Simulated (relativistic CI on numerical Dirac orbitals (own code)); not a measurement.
# One change at a time: Am LXXXIX

Base calculation: Dirac-Coulomb-Breit CI, separate exchange-only KLI orbitals for each configuration, QED by a radiative potential, unscaled Slater integrals.

CI space (outside the closed core 1s2): 2s2 2p3, 2s 2p4, 2p5, 2s2 2p2 3s, 2s2 2p2 3p, 2p4 3s, 2s2 2p2 3d, 2p4 3p, 2p4 3d, 2s 2p3 3s, 2s 2p3 3p, 2s 2p3 3d, 2s2 2p2 4s, 2s2 2p2 4p, 2s2 2p2 4d, 2s2 2p2 4f. Levels of other configurations are missing.

Variants: (1) valence Slater integrals scaled by 0.9; (2) Breit term removed; (3) configuration mixing switched off. Shifts of the energy above 2s2 2p3 2P°_3/2, in eV, for the lowest level and the first level of each name with at least 55 % of one term (blank where a level changes its place among those of its configuration and J or its character, or is not in the variant):

| Level | Base | Δ(1) | Δ(2) | Δ(3) |
| --- | --- | --- | --- | --- |
| 2s2 2p3 2P°_3/2 | 0.0 | 0.0 | 0.0 | 0.0 |
| 2s2 2p3 4S°_3/2 | 4633.4 | +5.1 | +51.8 | -1.9 |
| 2s2 2p3 2D°_5/2 | 4653.6 | +0.8 | +74.0 | -1.9 |
| 2s2 2p3 2P°_1/2 | 4736.7 | -4.5 | +45.1 | -0.3 |
| 2s 2p4 4P_5/2 | 5163.4 | +7.5 | +20.5 | -1.7 |
| 2s 2p4 2S_1/2 | 5318.4 | -5.6 | -3.9 | -1.4 |
| 2s 2p4 4P_3/2 | 9844.0 | +9.8 | +57.2 | -2.4 |
| 2s 2p4 2D_5/2 | 9887.4 | +2.9 | +82.4 | -2.1 |
| 2s 2p4 2P_1/2 | 9995.2 | -5.0 | +56.4 | -1.8 |
| 2s 2p4 2D_3/2 | 9998.0 | -6.7 | +68.5 | -1.8 |
| 2p5 2P°_3/2 | 10583.6 | -0.5 | +15.3 | -8.8 |
| 2p5 2P°_1/2 | 15267.0 | +0.8 | +66.7 | -3.3 |
| 2s2 2p2 3s 4P_3/2 | 18984.6 | +4.2 | +78.6 | -0.6 |
| 2s2 2p2 3s 2P_1/2 | 18999.0 | +2.6 | +79.0 | -1.2 |
| 2s2 2p2 3s 2D_5/2 | 19001.9 | +0.5 | +98.1 | -1.2 |
| 2s2 2p2 3s 2D_3/2 | 19012.9 | -0.3 | +94.8 | -0.7 |
| 2s2 2p2 3p 2F°_7/2 | 20526.7 | +1.3 | +102.6 | -1.8 |
| 2s2 2p2 3p 2D°_5/2 | 20569.5 | -2.4 | +97.6 | -1.8 |
| 2s2 2p2 3d 4D_1/2 | 20664.4 | +4.1 | +77.8 | -2.2 |
| 2s2 2p2 3d 2G_7/2 | 20668.1 | +1.0 | +105.9 | -2.3 |
| 2s2 2p2 3d 2G_9/2 | 20976.0 | +1.6 | +109.5 | -2.4 |
| 2s2 2p2 3d 2F_7/2 | 21012.1 | -1.5 | +108.4 | -3.5 |

At this charge energies of transitions that change n are usually good to better than 1 %, and those within a shell (Δn = 0) to a few per cent.

Ionisation energy from one configuration of each of the two ions, the ground ones as tabulated or assumed: base 28477.2 eV; Breit term removed 28512.4 eV. The NIST ASD value (theoretical) is 28500 ± 300 eV.

LS names give the leading component of a level, which can be under half, so a name can repeat, a term be missing and a line seem to break the LS rules.

Time and hardware: 4 timed runs behind this needed 0.47 to 1 s of wall time each, on one thread (processor not recorded).
